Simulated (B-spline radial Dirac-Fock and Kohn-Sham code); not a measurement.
**Bh⁶⁺: K-LL lines in intermediate coupling**

System: the Bh⁶⁺ ion, 1s2 2s2 2p6 3s2 3p6 3d10 4s2 4p6 4d10 4f14 5s2 5p6 5d10 5f14 6s2 6p6 6d1 (predicted ground configuration).

Level of theory: Dirac-Fock energy differences between relaxed states, corrected for Breit and QED terms; a B-spline atomic structure program. The two-hole levels come from diagonalising the Coulomb interaction among the jj configurations; intensities are independent-particle Coulomb rates. Kinetic energies are from the vacuum level. Correlation energy is missing from these numbers. Open outer shells are spectators and are not coupled to the holes. The rates lack the Breit term, which in heavy atoms raises K-L1L1 and K-L1L2. Labels follow the leading weight; the literature often keeps the label of the LS limit.

```csv
kinetic energy (eV),J,leading jj holes (weight),leading LS term (weight),intensity (%)
100755.3,0,L1L1 (1.00),¹S0 (1.00),19.9
101795.8,1,L1L2 (1.00),³P1 (0.66),31.1
101861.5,0,L1L2 (1.00),³P0 (1.00),6.8
102689.8,0,L2L2 (1.00),³P0 (0.66),2.1
110089.4,1,L1L3 (1.00),¹P1 (0.66),8.2
110225.5,2,L1L3 (1.00),³P2 (1.00),3.1
111125.9,2,L2L3 (1.00),¹D2 (0.67),23.0
111162.3,1,L2L3 (1.00),³P1 (1.00),0.3
119405.9,0,L3L3 (1.00),¹S0 (0.66),0.4
119484.7,2,L3L3 (1.00),³P2 (0.67),5.2
```

The strongest line, by its leading LS label ³P1, lies at 101795.8 eV. The mean weight of the leading component is 1.00 in jj and 0.80 in LS coupling, so jj labels describe these levels better.

Run: 41 s of CPU time on 1 thread of Intel(R) Xeon(R) 6975P-C (shared host), peak memory 0.64 GiB.

Values without a named source are computed, but for edge energies of neutral atoms, which are taken from tables.
